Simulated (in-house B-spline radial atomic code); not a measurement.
Successive ionisation energies of radon; each step leads to the configuration of the next row (after the last: [Ne] 3s2 3p1/2(2) 3p3/2(3)). Dirac energy differences include first-order Breit, QED and recoil terms. NIST's values go from ground level to ground level; the uncertainty of those that are theory runs from under 0.1 % in few-electron ions to several per cent in heavy many-electron ones. Computed with an all-electron radial atomic-structure program (B-spline basis): Dirac-Hartree-Fock, jj configuration that fills j = l - 1/2 first, finite nuclei.

A number in brackets counts the electrons of a j subshell.

| ion | configuration | ionisation energy (eV) | tabulated value (eV) | tabulated kind | computed minus tabulated (eV) | highest orbital | largest mean radius (bohr) |
| --- | --- | --- | --- | --- | --- | --- | --- |
| Rn62+ | [Ar] 3d3/2(4) 3d5/2(2) | 6801.3 | 6807 | tabulated theory | -6 | 3d5/2 | 0.16201 |
| Rn63+ | [Ar] 3d3/2(4) 3d5/2(1) | 6963.2 | 6964 | tabulated theory | -1 | 3d5/2 | 0.16125 |
| Rn64+ | [Ar] 3d3/2(4) | 7283.0 | 7283 | tabulated theory | 0 | 3d3/2 | 0.16049 |
| Rn65+ | [Ar] 3d3/2(3) | 7452.2 | 7450 | tabulated theory | 2 | 3d3/2 | 0.15966 |
| Rn66+ | [Ar] 3d3/2(2) | 7623.1 | 7630 | tabulated theory | -7 | 3d3/2 | 0.15883 |
| Rn67+ | [Ar] 3d3/2(1) | 7795.7 | 7800 | tabulated theory | -4 | 3d3/2 | 0.15802 |
| Rn68+ | [Ne] 3s2 3p6 | 8261.8 | 8260 | tabulated theory | 2 | 3p3/2 | 0.15721 |

Run times: 8 timed runs behind this took 0.2 to 0.63 s of wall time each (median 0.28 s), on one thread (processor not recorded).
